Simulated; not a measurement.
Species: H2S2, charge 0, triplet. This triplet is an excited state, 2.4 eV above the singlet at CCSD(T)/cc-pV(Q+d)Z. H2S2 (parent SMILES SS, triplet).
B3LYP-D3(BJ)/def2-TZVP minimum from the program:
```
S
H 1 1.3431
S 1 2.5619 2 85.90
H 3 1.3431 1 85.90 2 180.00
```
Charge 0, spin multiplicity 3.

Total energies in cc-pV(T+d)Z, 14 correlated electrons, 10 frozen orbitals. UHF or UKS for unpaired electrons; spin-orbit terms are left out. Cores are frozen in correlated methods. No relativity. The UHF reference of H2S2 (parent SMILES SS, triplet) is spin-contaminated (<S^2> up to 0.07 over the pure value in the sets run). The determinant of H2S2 (parent SMILES SS, triplet) is a saddle point of the SCF energy; a lower one exists, which strains HF and MP2. The spin of H2S2 (parent SMILES SS, triplet) was assumed, and the state is the lowest found for it at CCSD(T), though not at HF.

```csv
method,program,energy (Eh),minus CCSDT(Q) (mEh)
HF,unnamed code,-796.17936,416.75
MP2,unnamed code,-796.53078,65.34
CCSD,unnamed code,-796.57008,26.04
CCSD(T),unnamed code,-796.59194,4.18
CCSDT(Q),unnamed code,-796.59612,0.00
```
